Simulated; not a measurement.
`C#[C][GaH][CH3]` + `OC(O)(F)Cl` → `C#[C][GaH][Cl]` + `CC(O)(O)F`  (formal exchange of groups at a Ga–C bond)

Program: an electronic-structure code. Geometries: PBE0-D4/def2-TZVP. ΔE: electronic, gas phase. CBS: MP2 limit from def2 TZ/QZ plus the TZ coupled-cluster correction, frozen cores. Functionals use def2-TZVPP. B3LYP here is the variant with VWN-RPA as its local correlation; programs differ in this. For Ga outer-core shells are correlated without core-valence functions, which leaves a few kJ/mol of doubt a bond. Scalar relativity is left out up to krypton. One conformer a species, not always the lowest.

| level | ΔE (kJ/mol) | difference from CCSD(T)/CBS |
| --- | --- | --- |
| PBE-D4 | -167.4 | 14.6 |
| r2SCAN-D4 | -178.3 | 3.7 |
| PBE0-D4 | -177.0 | 5.0 |
| B3LYP-D4 | -180.3 | 1.7 |
| B2PLYP | -183.8 | -1.8 |
| r2SCAN | -178.4 | 3.6 |
| PBE0 | -177.4 | 4.6 |
| B3LYP | -181.4 | 0.6 |
| MP2/def2-TZVPP | -182.8 | -0.8 |
| SCS-MP2/def2-TZVPP | -185.4 | -3.4 |
| CCSD(T)/def2-TZVPP | -182.8 | -0.8 |
| HF/def2-QZVPP | -208.4 | -26.4 |
| SCS-MP2/def2-QZVPP | -185.5 | -3.5 |
| HF/CBS(def2) | -208.4 | -26.4 |
| MP2/CBS(def2) | -181.9 | 0.1 |
| CCSD/CBS(def2) | -186.1 | -4.1 |
| CCSD(T)/CBS | -182.0 | 0 |

Largest T1 diagnostic among the species: 0.013.

From PBE to PBE0 (25 % exact exchange), in def2-TZVPP and without D4, ΔE moves by −9.5 kJ/mol. In def2-TZVPP, CCSD(T) changes the Hartree–Fock value by +25.8 kJ/mol (the triples alone add +4.1 kJ/mol) and MP2 changes it by +25.9 kJ/mol.

CCSD(T)/CBS has its own doubt, a few kJ/mol and more with outer-core shells, so smaller differences from it don't rank the levels.

Wall times of runs on species here (6 to 10 atoms): PBE-D4/def2-TZVPP single point (4 runs), 1.1 to 2.8 s each; B3LYP-D4/def2-TZVPP single point (4 runs), 1.9 to 4.7 s each; PBE0-D4/def2-TZVP relaxation (4 runs), 7.5 to 67 s each; PBE0-D4/def2-TZVP vibrational analysis (3 runs), 32 s to 1.9 min each. They ran on 2 to 4 threads of Arm Neoverse V1 or Arm Neoverse V2 (where recorded). Some hosts were shared, and the program was a development build.
